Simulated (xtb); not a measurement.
xtb input (GFN2-xTB):

```bash
xtb mol.xyz --gfn 2 --sp --chrg 1 --uhf 0
```
mol.xyz:
```
6

Mo     0.00249609     0.01135864    -0.05004993
H      0.71690290     1.37100486    -0.71798666
H     -0.80024240     0.24085588     1.36769233
H      0.77506811    -0.64729246     1.24469420
H     -1.63468982    -0.02373809     0.20038558
H      0.83812564    -1.41789303     0.00731147
```

Output:

```
           -------------------------------------------------
          |                Calculation Setup                |
           -------------------------------------------------

           -------------------------------------------------
          |                 G F N 2 - x T B                 |
           -------------------------------------------------

        Reference                      10.1021/acs.jctc.8b01176
      * Hamiltonian:
        H0-scaling (s, p, d)           1.850000    2.230000    2.230000
        zeta-weighting                 0.500000
      * Dispersion:
        s8                             2.700000
        a1                             0.520000
        a2                             5.000000
        s9                             5.000000
      * Repulsion:
        kExp                           1.500000    1.000000
        rExp                           1.000000
      * Coulomb:
        alpha                          2.000000
        third order                    shell-resolved
        anisotropic                    true
        a3                             3.000000
        a5                             4.000000
        cn-shift                       1.200000
        cn-exp                         4.000000
        max-rad                        5.000000

          ...................................................
          :                      SETUP                      :
          :.................................................:
          :  # basis functions                  15          :
          :  # atomic orbitals                  14          :
          :  # shells                            8          :
          :  # electrons                        10          :
          :  max. iterations                   250          :
          :  Hamiltonian                  GFN2-xTB          :
          :  restarted?                      false          :
          :  GBSA solvation                  false          :
          :  PC potential                    false          :
          :  electronic temp.          300.0000000     K    :
          :  accuracy                    1.0000000          :
          :  -> integral cutoff          0.2500000E+02      :
          :  -> integral neglect         0.1000000E-07      :
          :  -> SCF convergence          0.1000000E-05 Eh   :
          :  -> wf. convergence          0.1000000E-03 e    :
          :  Broyden damping             0.4000000          :
          :  net charge                          1          :
          :  unpaired electrons                  0          :
          ...................................................

 iter      E             dE          RMSdq      gap      omega  full diag
   1     -4.0545506 -0.405455E+01  0.183E+01    0.57       0.0  T
   2     -3.4239584  0.630592E+00  0.497E+01    0.38       1.0  T
   3     -4.1337097 -0.709751E+00  0.849E+00    0.43       1.0  T
   4     -4.1513778 -0.176681E-01  0.321E+00    0.21       1.0  T
   5     -4.1424272  0.895060E-02  0.597E+00    0.06       1.0  T
   6     -4.1528774 -0.104502E-01  0.124E+00    0.12       1.0  T
   7     -4.1533608 -0.483353E-03  0.428E-01    0.13       1.0  T
   8     -4.1533848 -0.240965E-04  0.239E-01    0.14       1.0  T
   9     -4.1534041 -0.192182E-04  0.651E-02    0.14       1.0  T
  10     -4.1534048 -0.731997E-06  0.229E-02    0.14       1.8  T
  11     -4.1534049 -0.137124E-06  0.154E-02    0.14       2.7  T
  12     -4.1534050 -0.574334E-07  0.365E-03    0.14      11.2  T
  13     -4.1534050  0.136854E-07  0.761E-03    0.14       5.4  T
  14     -4.1534050 -0.167728E-07  0.518E-04    0.14      78.8  T
  15     -4.1534050 -0.497105E-10  0.213E-04    0.14     191.7  T

   *** convergence criteria satisfied after 15 iterations ***

         #    Occupation            Energy/Eh            Energy/eV
      -------------------------------------------------------------
         1        2.0000           -0.8267358             -22.4966
         2        2.0000           -0.7250313             -19.7291
         3        2.0000           -0.7143253             -19.4378
         4        2.0000           -0.6738776             -18.3371
         5        1.8707           -0.6538451             -17.7920 (HOMO)
         6        0.1293           -0.6487678             -17.6539 (LUMO)
         7                         -0.6079740             -16.5438
         8                         -0.5811228             -15.8132
         9                         -0.5794707             -15.7682
        10                         -0.2873158              -7.8183
       ...                                ...                  ...
        14                          0.6285595              17.1040
      -------------------------------------------------------------
                  HL-Gap            0.0050773 Eh            0.1382 eV
             Fermi-level           -0.6513065 Eh          -17.7230 eV

 SCC (total)                   0 d,  0 h,  0 min,  0.002 sec
 SCC setup                      ...        0 min,  0.000 sec (  3.096%)
 Dispersion                     ...        0 min,  0.000 sec (  1.054%)
 classical contributions        ...        0 min,  0.000 sec (  0.700%)
 integral evaluation            ...        0 min,  0.000 sec ( 12.722%)
 iterations                     ...        0 min,  0.001 sec ( 64.748%)
 molecular gradient             ...        0 min,  0.000 sec ( 14.878%)
 printout                       ...        0 min,  0.000 sec (  2.418%)

         :::::::::::::::::::::::::::::::::::::::::::::::::::::
         ::                     SUMMARY                     ::
         :::::::::::::::::::::::::::::::::::::::::::::::::::::
         :: total energy              -4.131491370808 Eh    ::
         :: gradient norm              0.059399431446 Eh/a0 ::
         :: HOMO-LUMO gap              0.138159867293 eV    ::
         ::.................................................::
         :: SCC energy                -4.153404846987 Eh    ::
         :: -> isotropic ES            0.145691252538 Eh    ::
         :: -> anisotropic ES         -0.002404789040 Eh    ::
         :: -> anisotropic XC          0.009751449074 Eh    ::
         :: -> dispersion             -0.001564953238 Eh    ::
         :: repulsion energy           0.021913476179 Eh    ::
         :: add. restraining           0.000000000000 Eh    ::
         :: total charge               1.000000000096 e     ::
         :::::::::::::::::::::::::::::::::::::::::::::::::::::

           -------------------------------------------------
          |                Property Printout                |
           -------------------------------------------------

    * Orbital Energies and Occupations

         #    Occupation            Energy/Eh            Energy/eV
      -------------------------------------------------------------
         1        2.0000           -0.8267358             -22.4966
         2        2.0000           -0.7250313             -19.7291
         3        2.0000           -0.7143253             -19.4378
         4        2.0000           -0.6738776             -18.3371
         5        1.8707           -0.6538451             -17.7920 (HOMO)
         6        0.1293           -0.6487678             -17.6539 (LUMO)
         7                         -0.6079740             -16.5438
         8                         -0.5811228             -15.8132
         9                         -0.5794707             -15.7682
        10                         -0.2873158              -7.8183
        11                         -0.0489841              -1.3329
        12                          0.1895992               5.1593
        13                          0.4193406              11.4108
Note: The following floating-point exceptions are signalling: IEEE_DENORMAL
normal termination of xtb
        14                          0.6285595              17.1040
      -------------------------------------------------------------
                  HL-Gap            0.0050773 Eh            0.1382 eV
             Fermi-level           -0.6513065 Eh          -17.7230 eV

     #   Z          covCN         q      C6AA      α(0)
     1  42 Mo       4.800     0.780   347.020    38.314
     2   1 H        0.956    -0.028     3.589     2.961
     3   1 H        0.962     0.089     1.886     2.146
     4   1 H        0.962     0.089     1.886     2.146
     5   1 H        0.960     0.035     2.506     2.474
     6   1 H        0.960     0.035     2.506     2.474

 Mol. C6AA /au·bohr⁶  :        694.284494
 Mol. C8AA /au·bohr⁸  :      51377.285208
 Mol. α(0) /au        :         50.516386

Wiberg/Mayer (AO) data.
largest (>0.10) Wiberg bond orders for each atom

 ---------------------------------------------------------------------------
     #   Z sym  total        # sym  WBO       # sym  WBO       # sym  WBO
 ---------------------------------------------------------------------------
     1  42 Mo   4.249 --     2 H    0.956     6 H    0.836     5 H    0.836
                             4 H    0.810     3 H    0.810
     2   1 H    0.997 --     1 Mo   0.956
     3   1 H    0.976 --     1 Mo   0.810     5 H    0.110
     4   1 H    0.976 --     1 Mo   0.810     6 H    0.110
     5   1 H    0.987 --     1 Mo   0.836     3 H    0.110
     6   1 H    0.987 --     1 Mo   0.836     4 H    0.110
 ---------------------------------------------------------------------------

Topologies differ in total number of bonds
Writing topology from bond orders to xtbtopo.mol

molecular dipole:
                 x           y           z       tot (Debye)
 q only:       -0.092      -0.221       0.417
   full:       -0.058      -0.007      -0.685       1.747
molecular quadrupole (traceless):
                xx          xy          yy          xz          yz          zz
 q only:        0.138      -0.697      -0.690      -0.046      -0.083       0.552
  q+dip:        0.153      -0.980      -0.892      -0.436      -0.774       0.739
   full:       -0.078      -0.693      -0.810      -0.296      -0.602       0.888

           -------------------------------------------------
          | TOTAL ENERGY               -4.131491370808 Eh   |
          | GRADIENT NORM               0.059399431446 Eh/α |
          | HOMO-LUMO GAP               0.138159867293 eV   |
           -------------------------------------------------

------------------------------------------------------------------------
------------------------------------------------------------------------
 total:
 SCF:
```
